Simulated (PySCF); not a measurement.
Al2(mu-Br)2(Me)4 (C4H12Al2Br2), SMILES [Br][Al]([CH3])[CH3].[CH3][Al]([Br])[CH3] (of the two monomers; the molecule is their bridged dimer), neutral, multiplicity 1.

Geometry optimised at PBE-D3(BJ)/def2-SVP. The isomer is the one that the SMILES or the coordinates give; other isomers of the formula were not compared.

Level of theory: PBE/def2-SVP run with PySCF.

The molecule is in vacuum.

```json
{
 "total_energy": "-5790.84270 hartree",
 "point_group": "C2v",
 "highest_occupied_level": "-6.30 eV",
 "lowest_empty_level": "-0.55 eV",
 "orbital_gap": "5.75 eV",
 "dipole_moment": "0.01 D",
 "quadrupole, principal values (traceless, Buckingham form, about the centre of nuclear charge)": "-4.48, -0.23, 4.71 D·Å",
 "mean_static_polarisability": "127.6 bohr³ (18.90 Å³)",
 "polarisability_principal_values": "114.1, 121.8, 146.8 bohr³"
}
```
